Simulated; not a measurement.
A made-up structure of CH₃B₂O, doublet:

B1  (0.144, 0.228, -1.136)
C2  (-0.501, -0.131, 0.196)
B3  (0.260, -0.248, 1.488)
O4  (-0.956, -0.317, 1.518)
H5  (1.226, -0.192, -1.423)
H6  (-0.433, 0.943, -1.903)
H7  (-1.579, -0.271, 0.257)
(Å)

It is relaxed with PBE-D4/def2-SVP and then PBE0-D4/def2-TZVP. Atoms count as bonded within 1.22 times the sum of their covalent radii (H–H: 0.88 Å). The end point is not checked to be a true minimum.

(1) Does its bonding change? (A judgement: the text doesn't fix the answer.)

## Answers

(1) By the calculation: No: no bond forms or breaks.

Where it ends: The first stage lowers the energy by 4.29 eV in 17 steps. It ends as CH₃B₂O ([BH2][CH]1[B][O]1):
B1  (0.093, 0.261, -1.053)
C2  (-0.583, -0.378, 0.128)
B3  (0.079, -0.081, 1.524)
O4  (-1.046, 0.519, 1.306)
H5  (0.459, -0.450, -1.941)
H6  (0.330, 1.432, -1.066)
H7  (-1.170, -1.291, 0.101)
(Å)

Labels in which every atom is bracketed show which atoms are joined, not bond orders.

For scale, one of the runs: PBE0-D4/def2-TZVP relaxation, 142 basis functions, launched by `dft run in.yaml --threads 2 --pin off --events-out ev --progress --plain --max-ram 4352MiB`. Hardware: 2 CPU threads of an Arm Neoverse V2, shared host. Wall time about 21 s.
